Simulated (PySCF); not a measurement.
Species: C₂H₆PSi₂ (doublet state).
Cartesian coordinates in Å at the PBE0-D3(BJ)/def2-SVP level; atoms count from 1:
```
atom  x, y, z in Å
C1     2.3672    0.7237    1.7114
C2     1.9305    0.1076    0.7476
Si3    1.2328   -0.8120   -0.6829
P4    -0.9845   -1.1857   -0.5109
Si5   -1.6259    0.9071    0.0707
H6     1.4615   -0.0111   -1.9197
H7     1.9322   -2.1244   -0.7862
H8    -0.9268   -1.6987    0.8217
H9    -0.9101    1.4517    1.2614
H10   -1.3733    1.7825   -1.1128
H11   -3.0927    0.8645    0.3477
```

Theory: PBE0-D3(BJ)/def2-SVP geometry optimisation, gas phase (PySCF 2.14.0).

Take the most abundant isotopes and a rigid rotor. The values belong to one conformer with, in the numbering `[C:1]#[C:2][SiH2:3][PH:4][SiH3:5]`, C2–Si3–P4–Si5 48°.

(1) Give the principal moments of inertia and the rotational constants in MHz.

(2) Classify the top.

(3) Is it planar, by Δ = Ic − Ia − Ib?

(4) Give the other two planar moments, Paa and Pbb, and the rms extents of the mass along the axes.

(5) Predict some low-J microwave lines.

Answers

(1) Ia = 159.70, Ib = 310.78, Ic = 425.95 u·Å²; 505379 MHz·u·Å²/I gives A = 3164, B = 1626, C = 1186 MHz.

(2) An asymmetric top; Ray's κ = -0.555.

(3) Not planar: Δ = Ic − Ia − Ib = -44.53 u·Å². For a rigid frame Δ = −2 Σ m c², so Σ m c² = 22.27 u·Å² lies off the ab plane: 9.74 from hydrogen and 12.53 from heavier atoms. The atom farthest from that plane is 1.88 Å away.

(4) Paa = Σ m a² = (Ib + Ic − Ia)/2 = 288.51 and Pbb = Σ m b² = (Ia + Ic − Ib)/2 = 137.44 u·Å². With the mass M = 116.97 u, the rms extents √(P/M) along a, b and c are 1.57, 1.08, 0.44 Å.

(5) The dipole components are |μa| = 0.05 D, |μb| = 0.28 D, |μc| = 0.23 D. Intensities carry the squares of the components, which stand as 0.03 : 1.00 : 0.66 (a : b : c). Some lines, for components of 0.1 D or more:

```csv
type,branch,"J(Ka,Kc)",MHz,lower level (cm⁻¹)
c,Q,"2(1,2) ← 2(0,2)",1180,0.279
b,Q,"3(1,2) ← 3(0,3)",3411,0.550
b,R,"4(2,2) ← 3(3,1)",3427,1.092
c,Q,"3(2,2) ← 3(1,2)",4012,0.664
b,R,"1(1,1) ← 0(0,0)",4351,0.000
b,Q,"3(2,2) ← 3(1,3)",6640,0.576
b,Q,"3(3,0) ← 3(2,1)",8457,0.811
b,Q,"3(3,1) ← 3(2,2)",8838,0.797
b,R,"3(1,3) ← 2(0,2)",8912,0.279
c,R,"3(1,2) ← 2(0,2)",11540,0.279
b,Q,"4(4,1) ← 4(3,2)",12186,1.472
b,R,"4(2,3) ← 3(1,2)",15199,0.664
b,R,"3(3,0) ← 2(2,1)",17285,0.516
b,R,"4(3,2) ← 3(2,1)",19836,0.811
c,R,"4(4,1) ← 3(3,1)",23574,1.092
```

For this open shell read J as N, the rotation without spin; fine and hyperfine splittings come on top. No frequency check. ⟨S²⟩ = 0.793 (exact for a doublet: 0.75). No vibrational averaging or centrifugal distortion is included, and the geometry carries the error of its method. A rigid rotor knows nothing of internal rotation, which can split or shift real lines.

Timing: the PBE0-D3(BJ)/def2-SVP geometry optimisation behind this (11 atoms in its input) took 67 s (wall time) on one thread (processor not recorded).
